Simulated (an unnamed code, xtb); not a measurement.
One start, two levels: [BF3(CH3)]−, start shape: square planar, trans C/F, F/F.

```xyz
8

B      0.0417    -0.5807     0.5331
C     -0.0467     0.6514    -0.5980
H      0.2516     1.5921    -0.1352
H      0.6203     0.4293    -1.4309
H     -1.0696     0.7359    -0.9648
F     -1.3598    -0.3265     0.9196
F      0.1196    -1.6665     1.5297
F      1.4432    -0.8350     0.1465
```
Charge -1, spin multiplicity 1.

With GFN2-xTB (xtb) the first stationary point (minimum) lies 86.4 kcal/mol below the start; the intended bonds are there, in a shape that is tetrahedral; point group C3v.

What does PBE-D3(BJ)/def2-TZVPD, restricted in the unnamed code give from the same start?

The same connectivity: the first stationary point (minimum) lies 86.7 kcal/mol below the start; the intended bonds are there, in a shape that is tetrahedral; point group C3v.
Bond lengths (Å): B1–C2 1.632, B1–F6 1.440, B1–F7 1.440, B1–F8 1.440, C2–H3 1.104, C2–H4 1.104, C2–H5 1.104; angles (°): C2–B1–F6 111.0, C2–B1–F7 111.0, C2–B1–F8 111.0, F6–B1–F7 107.9, F6–B1–F8 107.9, F7–B1–F8 107.9, B1–C2–H3 111.4, B1–C2–H4 111.4, B1–C2–H5 111.4, H3–C2–H4 107.5, H3–C2–H5 107.5, H4–C2–H5 107.5.  Bonds are judged by distance (1.2 times the sum of covalent radii, 1.32 for bridging hydrogen, 1.5 where pieces are held stiffly; atoms across a flat four-ring of two O, N, S or halogen bridges, and doubly bridged s-block atoms, are not joined).
